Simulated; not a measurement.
Charge is removed step by step from the 6d level of Mt, starting from [Rn] 5f14 6d7 7s2. All-electron calculation, scalar-relativistic Kohn-Sham, PBE, spin-unpolarised, spherical densities, point nucleus. Program: a radial shooting solver on a logarithmic mesh with Libxc functionals.

removed (e)  E - E(0) (eV)  eigenvalue (eV)  E minus straight line (eV)
0                    0.000           -5.848                       0.000
0.125                0.799           -6.936                      -0.501
0.25                 1.735           -8.049                      -0.865
0.375                2.813           -9.186                      -1.089
0.5                  4.033          -10.346                      -1.169
0.625                5.400          -11.527                      -1.102
0.75                 6.916          -12.729                      -0.887
0.875                8.583          -13.952                      -0.521
1                   10.404          -15.193                       0.000

Removing the whole electron costs 10.404 eV by Delta-SCF, against 5.848 eV from minus the eigenvalue at the starting occupation. Slater's transition state (half an electron removed) gives 10.346 eV. Integrating minus the eigenvalue over the occupation (Janak's theorem) gives 10.404 eV. In this scalar-relativistic scheme the density is built from large components alone, so the theorem holds only approximately. The mean slope of the eigenvalue, de/dn, is 9.34 eV per electron.

Cost: 9 timed runs behind this needed 0.23 to 0.24 s of wall time each (median 0.24 s), on one thread (processor not recorded).
